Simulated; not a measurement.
Program: an electronic-structure code. Geometries: PBE0-D4/def2-TZVP. ΔE: electronic, gas phase. CCSD(T)/CBS adds triple-zeta CCSD(T) − MP2 to the extrapolated MP2 energy (def2 sets, frozen cores). DFT in def2-TZVPP. For Ge outer-core shells are correlated without core-valence functions, which leaves a few kJ/mol of doubt a bond. Scalar relativity is left out up to krypton. One conformer a species, not always the lowest.

Reaction (ligand exchange at a Ge–N bond): `[OH][GeH2][NH][SiH](O)Cl` + CH₃NH₂ → `C[NH][GeH2][OH]` + `N[SiH](O)Cl`

```tsv
level	ΔE (kJ/mol)
ωB97X-V	17.9
B2PLYP	15.5
```

Problem. What does CCSD(T)/CBS give? (Best estimate.)

Solution. Computed: +18.3 kJ/mol. The listed levels differ from it by -0.4, -2.8 kJ/mol.

Largest T1 diagnostic among the species: 0.011.

The D4 term adds +6.6 kJ/mol with B3LYP and +3.7 kJ/mol with PBE0; it sums over pairs of atoms, weighted by their polarisabilities, and B3LYP, whose exchange is more repulsive, gets the larger term. In def2-TZVPP, CCSD(T) changes the Hartree–Fock value by +7.0 kJ/mol (the triples alone add +1.4 kJ/mol) and MP2 changes it by +5.6 kJ/mol.

B3LYP here is the variant with VWN-RPA as its local correlation; programs differ in this.

CCSD(T)/CBS has its own doubt, a few kJ/mol and more with outer-core shells, so smaller differences from it don't rank the levels.

Wall-clock times of runs on species here (7 to 12 atoms): PBE0-D4/def2-TZVPP single point (4 runs), 1.1 to 4.1 s each on 2 to 4 threads, plus one NVIDIA H100 GPU for one of the runs; PBE0-D4/def2-TZVP vibrational analysis (2 runs), 25 s to 2.2 min each on 2 threads. They ran on AMD EPYC 7R13 or Arm Neoverse V2 (where recorded). Some hosts and some GPUs were shared, so the times are rough. The program was a development build.
